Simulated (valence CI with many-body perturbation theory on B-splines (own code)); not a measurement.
**E1 transitions of Fm LXVIII**

Level of theory: valence CI with perturbative core correlation (CI+MBPT): five valence electrons over a frozen Dirac-Fock core [Ar] 3d10, a basis of 11 s, 11 p, 10 d, 8 f, 5 g, 2 h functions for each j, with the one-electron correlation potential Σ1 (screened to all orders), the two-electron term Σ2, the three-electron term Σ3, Breit, model QED; selected single and double excitations, second order for the rest, scaled by the run's own slope (own B-spline code, finite nucleus).

No measured spectrum was set against this ion. As an estimate, large intervals hold to a few tenths of a per cent, small ones and those within an open d or f shell to about a per cent. Among the levels kept, up to 2100 cm⁻¹ of a level comes from second order outside the variational space, and about a tenth of that is noise between levels of different J, which matters for small intervals.

Lines 201 to 250 of 545 in falling wavelength, among levels below 11969 × 10³ cm⁻¹, chosen from the strongest by gf and those to the six lowest levels. Wavelengths and rates use the calculated energies. Electric multipoles are in the length gauge with retardation, E1 and E2 with the static RPA response of the core. Weak lines are less certain than strong ones. Lines between different terms over intervals too small for the method are left out, as are lines whose strength nearly cancels. Where a level lies close to another of its J and parity, the split of strength between their lines is uncertain. The highest levels of a list are the least certain.

Levels are named by their leading jj configuration (3d3/2^4 stands for four electrons in 3d with j = 3/2), which in mixed levels can hold well under half, so a name can repeat and another be missing. Letters in brackets count levels of one name in rising energy.

| λ vac (Å) | Upper | Lower | A (s⁻¹) | S (a.u.) with core polarisation | S without |
| --- | --- | --- | --- | --- | --- |
| 35.08 | (4s 4p1/2^2 4d3/2 4d5/2) J=3/2 [b] | (4s 4p1/2^2 4p3/2 4d3/2) J=3/2 [b] | 3.94e+11 | 3.36e-02 | 3.50e-02 |
| 35.08 | (4s 4p1/2^2 4d5/2^2) J=3/2 | (4s 4p1/2^2 4p3/2 4d5/2) J=1/2 | 6.73e+11 | 5.73e-02 | 5.97e-02 |
| 35.07 | (4s^2 4p1/2 4d5/2^2) J=5/2 | (4s^2 4p1/2 4p3/2 4d5/2) J=7/2 [b] | 3.03e+11 | 3.86e-02 | 4.03e-02 |
| 35.04 | (4s 4p1/2^2 4d3/2 4d5/2) J=9/2 | (4s 4p1/2^2 4p3/2 4d3/2) J=7/2 | 2.01e+11 | 4.27e-02 | 4.44e-02 |
| 35.04 | (4s^2 4p1/2 4d5/2 4f5/2) J=11/2 | (4s^2 4p1/2 4p3/2 4f5/2) J=9/2 | 1.65e+12 | 4.21e-01 | 4.39e-01 |
| 35.02 | (4s^2 4p1/2 4p3/2 4f5/2) J=5/2 [b] | (4s^2 4p1/2 4p3/2 4d3/2) J=5/2 [b] | 2.08e+11 | 2.65e-02 | 2.76e-02 |
| 34.94 | (4s 4p1/2^2 4d5/2^2) J=9/2 | (4s 4p1/2^2 4p3/2 4d5/2) J=7/2 [a] | 1.30e+12 | 2.73e-01 | 2.84e-01 |
| 34.92 | (4s^2 4p1/2 4d5/2^2) J=3/2 | (4s^2 4p1/2 4p3/2 4d5/2) J=5/2 [b] | 1.94e+11 | 1.63e-02 | 1.70e-02 |
| 34.84 | (4s^2 4p1/2 4d3/2 4f5/2) J=3/2 [a] | (4s^2 4p1/2 4d3/2^2) J=1/2 | 1.27e+11 | 1.06e-02 | 1.10e-02 |
| 34.81 | (4s^2 4p1/2 4d5/2^2) J=5/2 | (4s^2 4p1/2 4p3/2 4d5/2) J=5/2 [b] | 8.97e+10 | 1.12e-02 | 1.17e-02 |
| 34.80 | (4s^2 4p1/2 4d5/2 4f5/2) J=7/2 [a] | (4s^2 4p1/2 4p3/2 4f5/2) J=5/2 [b] | 1.35e+11 | 2.25e-02 | 2.34e-02 |
| 34.79 | (4s^2 4p1/2 4p3/2 4d5/2) J=3/2 [a] | (4s^2 4p1/2 4p3/2^2) J=3/2 | 7.20e+11 | 5.99e-02 | 6.24e-02 |
| 34.79 | (4s^2 4p1/2 4d3/2 4d5/2) J=7/2 | (4s^2 4p1/2 4p3/2 4d3/2) J=5/2 [a] | 3.76e+11 | 6.25e-02 | 6.51e-02 |
| 34.79 | (4s 4p1/2^2 4d3/2 4d5/2) J=7/2 [a] | (4s 4p1/2^2 4p3/2 4d3/2) J=5/2 [a] | 4.04e+11 | 6.72e-02 | 6.99e-02 |
| 34.78 | (4s 4p1/2^2 4d5/2^2) J=1/2 | (4s 4p1/2^2 4p3/2 4d5/2) J=3/2 [b] | 1.31e+12 | 5.46e-02 | 5.68e-02 |
| 34.73 | (4s 4p1/2^2 4p3/2 4d5/2) J=5/2 [a] | (4s 4p1/2^2 4p3/2^2) J=5/2 | 7.73e+11 | 9.59e-02 | 9.98e-02 |
| 34.67 | (4s^2 4p1/2 4d3/2 4d5/2) J=5/2 | (4s^2 4p1/2 4p3/2 4d3/2) J=3/2 [a] | 3.12e+11 | 3.86e-02 | 4.02e-02 |
| 34.66 | (4s 4p1/2^2 4d5/2^2) J=5/2 | (4s 4p1/2^2 4p3/2 4d5/2) J=3/2 [a] | 1.17e+11 | 1.44e-02 | 1.50e-02 |
| 34.66 | (4s^2 4p1/2 4d5/2 4f5/2) J=9/2 | (4s^2 4p1/2 4p3/2 4f5/2) J=7/2 [b] | 4.92e+11 | 1.01e-01 | 1.05e-01 |
| 34.65 | (4s^2 4p1/2 4d5/2 4f5/2) J=5/2 | (4s^2 4p1/2 4p3/2 4f5/2) J=5/2 [b] | 1.72e+11 | 2.12e-02 | 2.21e-02 |
| 34.61 | (4s^2 4p1/2 4d5/2 4f5/2) J=5/2 | (4s^2 4p1/2 4p3/2 4f5/2) J=3/2 [a] | 3.92e+11 | 4.81e-02 | 5.01e-02 |
| 34.61 | (4s 4p1/2^2 4d3/2 4d5/2) J=5/2 [a] | (4s 4p1/2^2 4p3/2 4d3/2) J=3/2 [a] | 4.74e+11 | 5.82e-02 | 6.06e-02 |
| 34.57 | (4s^2 4p1/2 4d5/2 4f5/2) J=7/2 [a] | (4s^2 4p1/2 4p3/2 4f5/2) J=7/2 [b] | 1.06e+11 | 1.74e-02 | 1.81e-02 |
| 34.57 | (4s^2 4p1/2 4d3/2 4d5/2) J=3/2 [b] | (4s^2 4p1/2 4p3/2 4d3/2) J=1/2 [b] | 2.52e+11 | 2.06e-02 | 2.14e-02 |
| 34.56 | (4s^2 4p1/2 4d5/2 4f5/2) J=9/2 | (4s^2 4p1/2 4p3/2 4f5/2) J=7/2 [a] | 7.51e+11 | 1.53e-01 | 1.59e-01 |
| 34.54 | (4s 4p1/2^2 4p3/2 4d5/2) J=1/2 | (4s 4p1/2^2 4p3/2^2) J=1/2 | 1.21e+12 | 4.92e-02 | 5.12e-02 |
| 34.53 | (4s 4p1/2^2 4d3/2 4d5/2) J=5/2 [a] | (4s 4p1/2^2 4p3/2 4d3/2) J=5/2 [a] | 2.49e+11 | 3.04e-02 | 3.16e-02 |
| 34.53 | (4s^2 4p1/2 4d3/2 4d5/2) J=5/2 | (4s^2 4p1/2 4p3/2 4d3/2) J=5/2 [a] | 5.72e+11 | 6.97e-02 | 7.26e-02 |
| 34.51 | (4s^2 4p1/2^2 4d5/2) J=5/2 | (4s^2 4p1/2^2 4p3/2) J=3/2 | 1.10e+12 | 1.34e-01 | 1.39e-01 |
| 34.51 | (4s^2 4p1/2 4p3/2 4d5/2) J=5/2 [a] | (4s^2 4p1/2 4p3/2^2) J=3/2 | 2.14e+11 | 2.61e-02 | 2.71e-02 |
| 34.48 | (4s^2 4p1/2 4d5/2 4f5/2) J=7/2 [a] | (4s^2 4p1/2 4p3/2 4f5/2) J=5/2 [a] | 8.15e+11 | 1.32e-01 | 1.37e-01 |
| 34.48 | (4s^2 4p1/2 4d5/2 4f5/2) J=7/2 [a] | (4s^2 4p1/2 4p3/2 4f5/2) J=7/2 [a] | 2.71e+11 | 4.39e-02 | 4.57e-02 |
| 34.46 | (4s^2 4p1/2 4d3/2 4d5/2) J=3/2 [b] | (4s^2 4p1/2 4p3/2 4d3/2) J=3/2 [b] | 5.51e+11 | 4.46e-02 | 4.64e-02 |
| 34.46 | (4s^2 4p1/2 4d5/2^2) J=1/2 | (4s^2 4p1/2 4p3/2 4d5/2) J=1/2 | 7.02e+11 | 2.84e-02 | 2.95e-02 |
| 34.44 | (4s 4p1/2^2 4d5/2^2) J=1/2 | (4s 4p1/2^2 4p3/2 4d5/2) J=1/2 | 6.65e+11 | 2.68e-02 | 2.79e-02 |
| 34.43 | (4s^2 4p1/2 4d5/2 4f5/2) J=5/2 | (4s^2 4p1/2 4p3/2 4f5/2) J=7/2 [b] | 1.16e+11 | 1.40e-02 | 1.46e-02 |
| 34.37 | (4s 4p1/2^2 4p3/2 4d5/2) J=3/2 [b] | (4s 4p1/2^2 4p3/2^2) J=3/2 | 1.48e+11 | 1.19e-02 | 1.24e-02 |
| 34.34 | (4s^2 4p1/2 4d5/2 4f5/2) J=5/2 | (4s^2 4p1/2 4p3/2 4f5/2) J=5/2 [a] | 3.21e+11 | 3.84e-02 | 4.00e-02 |
| 34.33 | (4s^2 4p1/2 4d5/2 4f5/2) J=5/2 | (4s^2 4p1/2 4p3/2 4f5/2) J=7/2 [a] | 1.38e+11 | 1.66e-02 | 1.73e-02 |
| 34.31 | (4s^2 4p1/2 4d5/2 4f5/2) J=3/2 | (4s^2 4p1/2 4p3/2 4f5/2) J=5/2 [b] | 2.05e+11 | 1.63e-02 | 1.70e-02 |
| 34.30 | (4s^2 4p1/2 4p3/2 4d5/2) J=3/2 [b] | (4s^2 4p1/2 4p3/2^2) J=1/2 | 1.14e+12 | 9.04e-02 | 9.42e-02 |
| 34.28 | (4s 4p1/2^2 4d5/2^2) J=5/2 | (4s^2 4p1/2 4d3/2^2) J=3/2 | 1.54e+11 | 1.83e-02 | 1.91e-02 |
| 34.27 | (4s^2 4p1/2 4d5/2 4f5/2) J=3/2 | (4s^2 4p1/2 4p3/2 4f5/2) J=3/2 [a] | 7.14e+11 | 5.68e-02 | 5.91e-02 |
| 34.27 | (4s 4p1/2^2 4d5/2^2) J=5/2 | (4s 4p1/2^2 4p3/2 4d5/2) J=7/2 [a] | 1.80e+11 | 2.15e-02 | 2.24e-02 |
| 34.27 | (4s^2 4p1/2 4d5/2^2) J=1/2 | (4s^2 4p1/2 4p3/2 4d5/2) J=3/2 [b] | 1.80e+12 | 7.16e-02 | 7.46e-02 |
| 34.25 | (4s 4p1/2^2 4d3/2 4d5/2) J=7/2 [b] | (4s 4p1/2^2 4p3/2 4d3/2) J=7/2 | 7.05e+10 | 1.12e-02 | 1.17e-02 |
| 34.24 | (4s 4p1/2^2 4d3/2 4d5/2) J=3/2 [a] | (4s 4p1/2^2 4p3/2 4d3/2) J=1/2 [a] | 6.40e+11 | 5.07e-02 | 5.28e-02 |
| 34.23 | (4s^2 4p1/2 4d3/2 4d5/2) J=3/2 [a] | (4s^2 4p1/2 4p3/2 4d3/2) J=1/2 [a] | 3.16e+11 | 2.50e-02 | 2.61e-02 |
| 34.22 | (4s^2 4p1/2 4d3/2 4d5/2) J=3/2 [a] | (4s^2 4p1/2 4p3/2 4d3/2) J=3/2 [a] | 7.76e+11 | 6.14e-02 | 6.40e-02 |
| 34.22 | (4s 4p1/2^2 4d5/2^2) J=7/2 | (4s 4p1/2^2 4p3/2 4d5/2) J=7/2 [b] | 4.57e+11 | 7.23e-02 | 7.54e-02 |

Run time: the calculation behind this took 5 min (wall time) on one thread of Arm Neoverse V2. The host was shared with other jobs, which can slow a run.
